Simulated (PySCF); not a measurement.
Polarisability and C₆ of Fr⁻ (francium, charge -1)

[Rn] 7s2, closed-shell 1S. Computed with PySCF 2.14 in aug-cc-pwCVTZ-X2C, with the spin-free X2C one-electron Hamiltonian (Gaussian nucleus). Coupled (time-dependent) response in atomic units; α is the mean over directions.

```tsv
method	mean α (bohr³)	C₆ (like pair)	S(−4)
UHF	2814	139600	6690000
```

S(−4) is the Cauchy moment in α(ω) = α(0) + S(−4) ω² + …

α(iu) at UHF:

```
u (hartree)  α(iu) (bohr³)
          0           2814
     0.0500          588.6
      0.100          205.4
      0.200          68.92
      0.300          39.06
      0.500          20.59
      0.750          12.40
       1.00          8.460
       1.50          4.774
       2.00          3.133
       3.00          1.700
       5.00         0.7481
```

A single London oscillator, α(iu) = α/(1 + u²/ω²), gives C₆ = (3/4) ω α². Matching the computed C₆ needs ω = 4 × 139600 / (3 × 2814²) = 0.0235 hartree.

For an ion, C₆ is the dispersion term alone; charge-induced terms of lower order in 1/R come first.

Spin-orbit coupling, which splits the p, d and f shells strongly at this Z, is absent. The outer electron is barely bound at this level, so radii and moments hang on the diffuse functions.
